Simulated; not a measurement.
Species: Ar3+. Configuration: [Ne] 3s2 3p3 (the NIST ground configuration). Calculated with a radial shooting solver on a logarithmic mesh with Libxc functionals: scalar-relativistic Kohn-Sham, PBE, spin-polarised, spherical densities, point nucleus; open shells are filled with parallel spins first.

Normalised radial functions P(r) = r R(r), r in bohr:

r	2p down	3d up
0.005138	0.0049	0.0000
0.006531	0.0078	0.0000
0.008303	0.0123	0.0000
0.01064	0.0197	0.0000
0.01353	0.0308	0.0001
0.0172	0.0479	0.0001
0.02186	0.0741	0.0002
0.02801	0.1148	0.0005
0.03561	0.1731	0.0009
0.04527	0.2567	0.0018
0.05801	0.3773	0.0035
0.07375	0.5333	0.0067
0.09375	0.7295	0.0123
0.1192	0.9588	0.0223
0.1527	1.2079	0.0399
0.1942	1.4220	0.0679
0.2468	1.5569	0.1113
0.3163	1.5587	0.1775
0.4021	1.4004	0.2657
0.5111	1.1064	0.3775
0.6498	0.7475	0.5064
0.8327	0.4081	0.6422
1.059	0.1791	0.7470
1.346	0.0588	0.7819
1.724	0.0126	0.7143
2.192	0.0018	0.5591
2.787	0.0001	0.3658
3.543	0.0000	0.1891
4.54	0.0000	0.0689
5.771	0.0000	0.0175

2p down: eigenvalue -277.33 eV, 0 radial nodes, <r> = 0.376 bohr, 90 % of the charge inside 0.622 bohr. 3d up (empty): eigenvalue -29.161 eV, 0 radial nodes, <r> = 1.64 bohr, 90 % of the charge inside 2.62 bohr.

The calculation behind this took 0.12 s on one thread (processor not recorded).
